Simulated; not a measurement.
# Nudged elastic band run: CH$_{6}$Ge

input.yaml

```yaml
crystal:
  periodic: [false, false, false]
  atoms:
    - { symbol: Ge, position_ang: [0.407122, 0.012926, 0.058432] }
    - { symbol: C, position_ang: [0.927096, -0.014664, 1.925465] }
    - { symbol: H, position_ang: [0.034157, -0.129528, 2.572147] }
    - { symbol: H, position_ang: [1.616544, -0.860745, 2.1193] }
    - { symbol: H, position_ang: [1.440784, 0.930003, 2.194689] }
    - { symbol: H, position_ang: [1.650985, 0.164057, -0.846531] }
    - { symbol: H, position_ang: [-0.54697, 1.196472, -0.220712] }
    - { symbol: H, position_ang: [-0.317217, -1.298522, -0.321592] }
basis:
  gaussian: { orbitals: def2-SVP }
hamiltonian:
  xc: lda
neb:
  order_check: false
  images: 7
  f_tol: 0.05
  max_iterations: 60
  final_atoms:
    - { symbol: Ge, position_ang: [0.07205308, -0.53937, -0.56104591] }
    - { symbol: C, position_ang: [1.36663912, 0.10309673, 1.61446805] }
    - { symbol: H, position_ang: [0.30346141, -0.25509188, 1.4647474] }
    - { symbol: H, position_ang: [1.99021824, -0.75048549, 1.93740498] }
    - { symbol: H, position_ang: [1.26341122, 0.85664278, 2.42243688] }
    - { symbol: H, position_ang: [1.83492346, 0.6022658, 0.7424994] }
    - { symbol: H, position_ang: [-0.45753916, 0.97420059, -0.51021216] }
    - { symbol: H, position_ang: [-1.16066635, -0.99125953, 0.37089935] }
  initial_path:
    images:
      - { positions_ang: [[0.407122, 0.012926, 0.058432], [0.927096, -0.014664, 1.925465], [0.034157, -0.129528, 2.572147], [1.616544, -0.860745, 2.1193], [1.440784, 0.930003, 2.194689], [1.650985, 0.164057, -0.846531], [-0.54697, 1.196472, -0.220712], [-0.317217, -1.298522, -0.321592]] }
      - { positions_ang: [[0.30769739, 0.01174709, 0.04220896], [1.00274403, -0.01283508, 1.88802762], [0.08192779, -0.17586797, 2.46268383], [1.71010679, -0.82647618, 2.12685938], [1.4460563, 0.9499458, 2.18470129], [1.66978561, 0.12292941, -0.55158792], [-0.58785189, 1.21709251, -0.29608836], [-0.41796502, -1.28653656, -0.3756068]] }
      - { positions_ang: [[0.20827279, 0.01056818, 0.02598591], [1.07839206, -0.01100617, 1.85059023], [0.12969858, -0.22220794, 2.35322066], [1.80366959, -0.79220737, 2.13441875], [1.4513286, 0.96988859, 2.17471359], [1.68858621, 0.08180181, -0.25664484], [-0.62873379, 1.23771302, -0.37146471], [-0.51871303, -1.27455112, -0.42962159]] }
      - { positions_ang: [[0.10884818, 0.00938927, 0.00976287], [1.15404008, -0.00917725, 1.81315285], [0.17746937, -0.26854792, 2.24375749], [1.89723238, -0.75793855, 2.14197813], [1.45660089, 0.98983139, 2.16472588], [1.70738682, 0.04067422, 0.03829824], [-0.66961568, 1.25833352, -0.44684107], [-0.61946105, -1.26256568, -0.48363639]] }
      - { positions_ang: [[0.00942358, 0.00821036, -0.00646017], [1.22968811, -0.00734834, 1.77571547], [0.22524016, -0.31488789, 2.13429431], [1.99079517, -0.72366973, 2.1495375], [1.46187319, 1.00977418, 2.15473817], [1.72618742, -0.00045337, 0.33324132], [-0.71049757, 1.27895403, -0.52221743], [-0.72020907, -1.25058024, -0.53765118]] }
      - { positions_ang: [[0.02508095, -0.12868473, -0.14510661], [1.26392586, 0.02026293, 1.73540361], [0.24479547, -0.29993889, 1.96690759], [1.99065094, -0.73037367, 2.09650437], [1.4122577, 0.97149133, 2.22166285], [1.75337143, 0.15022642, 0.43555584], [-0.64725797, 1.20276567, -0.51921611], [-0.83032339, -1.18575007, -0.31051355]] }
      - { positions_ang: [[0.04073833, -0.26557982, -0.28375304], [1.29816362, 0.0478742, 1.69509176], [0.26435078, -0.28498988, 1.79952086], [1.99050671, -0.73707761, 2.04347124], [1.3626422, 0.93320848, 2.28858752], [1.78055544, 0.30090621, 0.53787036], [-0.58401837, 1.12657731, -0.5162148], [-0.94043771, -1.12091989, -0.08337591]] }
      - { positions_ang: [[0.05639571, -0.40247491, -0.42239947], [1.33240137, 0.07548546, 1.65477991], [0.2839061, -0.27004088, 1.63213413], [1.99036247, -0.74378155, 1.99043811], [1.31302671, 0.89492563, 2.3555122], [1.80773945, 0.45158601, 0.64018488], [-0.52077876, 1.05038895, -0.51321348], [-1.05055203, -1.05608971, 0.14376172]] }
      - { positions_ang: [[0.07205308, -0.53937, -0.56104591], [1.36663912, 0.10309673, 1.61446805], [0.30346141, -0.25509188, 1.4647474], [1.99021824, -0.75048549, 1.93740498], [1.26341122, 0.85664278, 2.42243688], [1.83492346, 0.6022658, 0.7424994], [-0.45753916, 0.97420059, -0.51021216], [-1.16066635, -0.99125953, 0.37089935]] }
```

Run as:

```bash
$ dft run input.yaml --threads 1 --pin off --max-ram 2048MiB --backend cpu --events-out ev --progress --plain --runs-dir out
```

Output, in part (warnings, iteration lines, the closing report on the highest movable image, with atoms numbered from 0):

```
NEB end point (image 0): max|allowed force component| = 2.272e-2 eV/Å (the criterion of neb.relax_end_points is 1.000e-2)
NEB end point (image 8): max|allowed force component| = 1.493e-2 eV/Å (the criterion of neb.relax_end_points is 1.000e-2)
NEB iter   1: max|band force component| = 5.833e0 eV/Å  barrier→ = 4.1987 eV  barrier← = 2.7258 eV  Δτ_max = 0.1992 Å  (226 SCF iters)
NEB iter   2: max|band force component| = 2.590e0 eV/Å  barrier→ = 3.0025 eV  barrier← = 1.5296 eV  Δτ_max = 0.1911 Å  (207 SCF iters)
NEB iter   3: max|band force component| = 1.573e0 eV/Å  barrier→ = 2.3424 eV  barrier← = 0.8695 eV  Δτ_max = 0.2000 Å  (185 SCF iters)
NEB iter   4: max|band force component| = 1.741e0 eV/Å  barrier→ = 2.6246 eV  barrier← = 1.1516 eV  Δτ_max = 0.0986 Å  (192 SCF iters)
NEB iter   5: max|band force component| = 9.071e-1 eV/Å  barrier→ = 2.4322 eV  barrier← = 0.9592 eV  Δτ_max = 0.1008 Å  (183 SCF iters)
NEB iter   6: max|band force component| = 1.173e0 eV/Å  barrier→ = 2.2620 eV  barrier← = 0.7891 eV  Δτ_max = 0.0498 Å  (185 SCF iters)
NEB iter   7: max|band force component| = 9.586e-1 eV/Å  barrier→ = 2.2259 eV  barrier← = 0.7530 eV  CI = image 4  Δτ_max = 0.0976 Å  (182 SCF iters)
NEB iter   8: max|band force component| = 5.384e-1 eV/Å  barrier→ = 2.3530 eV  barrier← = 0.8800 eV  CI = image 4  Δτ_max = 0.1184 Å  (185 SCF iters)
NEB iter   9: max|band force component| = 3.026e-1 eV/Å  barrier→ = 2.3526 eV  barrier← = 0.8797 eV  CI = image 4  Δτ_max = 0.0271 Å  (182 SCF iters)
NEB iter  10: max|band force component| = 1.184e-1 eV/Å  barrier→ = 2.3439 eV  barrier← = 0.8709 eV  CI = image 4  Δτ_max = 0.0572 Å  (175 SCF iters)
NEB iter  11: max|band force component| = 5.285e-2 eV/Å  barrier→ = 2.3422 eV  barrier← = 0.8693 eV  CI = image 4  Δτ_max = 0.0632 Å  (183 SCF iters)
NEB iter  12: max|band force component| = 9.007e-2 eV/Å  barrier→ = 2.3406 eV  barrier← = 0.8676 eV  CI = image 4  Δτ_max = 0.0315 Å  (182 SCF iters)
NEB iter  13: max|band force component| = 1.016e-1 eV/Å  barrier→ = 2.3395 eV  barrier← = 0.8666 eV  CI = image 4  Δτ_max = 0.0158 Å  (170 SCF iters)
NEB iter  14: max|band force component| = 8.319e-2 eV/Å  barrier→ = 2.3389 eV  barrier← = 0.8660 eV  CI = image 4  Δτ_max = 0.0316 Å  (173 SCF iters)
NEB iter  15: max|band force component| = 4.247e-2 eV/Å  barrier→ = 2.3378 eV  barrier← = 0.8649 eV  CI = image 4  Δτ_max = 0.0329 Å  (165 SCF iters)
NEB iter  16: max|band force component| = 2.072e-1 eV/Å  barrier→ = 2.3371 eV  barrier← = 0.8642 eV  CI = image 4  Δτ_max = 0.0629 Å  (26 SCF iters)
NEB iter  17: max|band force component| = 3.788e-2 eV/Å  barrier→ = 2.3368 eV  barrier← = 0.8638 eV  CI = image 4  Δτ_max = 0.0000 Å  (357 SCF iters)
Total energy: -57545.00673456 eV, -2114.7399920885 hartree
Atom 0 at     0.297175     0.018890    -0.458232 Å, force    -0.000944    -0.000660    -0.003829 eV/Å
Atom 1 at     1.036059     0.003885     1.711775 Å, force    -0.001729    -0.010737     0.003889 eV/Å
Atom 2 at     0.071941    -0.178455     2.220661 Å, force    -0.000545     0.005418    -0.000846 eV/Å
Atom 3 at     1.746309    -0.811579     1.951632 Å, force     0.000325     0.000925     0.000541 eV/Å
Atom 4 at     1.446999     0.989494     2.002815 Å, force     0.002962    -0.000918    -0.000384 eV/Å
Atom 5 at     1.683359     0.070447     0.250075 Å, force     0.000762     0.006292    -0.000053 eV/Å
Atom 6 at    -0.610338     1.207159    -0.047581 Å, force    -0.001509     0.000053    -0.001130 eV/Å
Atom 7 at    -0.459003    -1.299842    -0.149947 Å, force     0.000680    -0.000374     0.001813 eV/Å
Dipole moment:     0.052706    -0.005253     0.255934 e Å
```

The forces met the threshold. The band force fell under the threshold earlier too, but the program's further tests of the path sent the band on. A vibrational analysis at the climbing image gives one clearly imaginary mode, 1064i cm⁻¹: a first-order saddle point. The orbitals stay closed-shell, which can raise the energy where a bond breaks towards radicals; this wasn't checked here.

Final band (atoms are numbered from 1 in the order of the input):

```json
{"image": "0", "path coordinate (Å)": "0.00", "energy (eV)": "0.00", "Ge1–C2 (Å)": "1.94", "Ge1–H6 (Å)": "1.55", "C2–H6 (Å)": "2.87"}
{"image": "1", "path coordinate (Å)": "0.38", "energy (eV)": "0.13", "Ge1–C2 (Å)": "1.92", "Ge1–H6 (Å)": "1.54", "C2–H6 (Å)": "2.60"}
{"image": "2", "path coordinate (Å)": "0.76", "energy (eV)": "0.69", "Ge1–C2 (Å)": "1.94", "Ge1–H6 (Å)": "1.52", "C2–H6 (Å)": "2.26"}
{"image": "3", "path coordinate (Å)": "1.14", "energy (eV)": "1.75", "Ge1–C2 (Å)": "2.08", "Ge1–H6 (Å)": "1.50", "C2–H6 (Å)": "1.92"}
{"image": "4", "path coordinate (Å)": "1.52", "energy (eV)": "2.34", "Ge1–C2 (Å)": "2.29", "Ge1–H6 (Å)": "1.56", "C2–H6 (Å)": "1.60"}
{"image": "5", "path coordinate (Å)": "2.09", "energy (eV)": "1.58", "Ge1–C2 (Å)": "2.58", "Ge1–H6 (Å)": "1.82", "C2–H6 (Å)": "1.18"}
{"image": "6", "path coordinate (Å)": "2.66", "energy (eV)": "1.50", "Ge1–C2 (Å)": "2.69", "Ge1–H6 (Å)": "2.12", "C2–H6 (Å)": "1.13"}
{"image": "7", "path coordinate (Å)": "3.23", "energy (eV)": "1.48", "Ge1–C2 (Å)": "2.64", "Ge1–H6 (Å)": "2.36", "C2–H6 (Å)": "1.11"}
{"image": "8", "path coordinate (Å)": "3.80", "energy (eV)": "1.47", "Ge1–C2 (Å)": "2.61", "Ge1–H6 (Å)": "2.47", "C2–H6 (Å)": "1.11"}
```

The run took 2.1 min on 1 thread of Arm Neoverse V1 (shared host), peak memory 0.13 GiB.
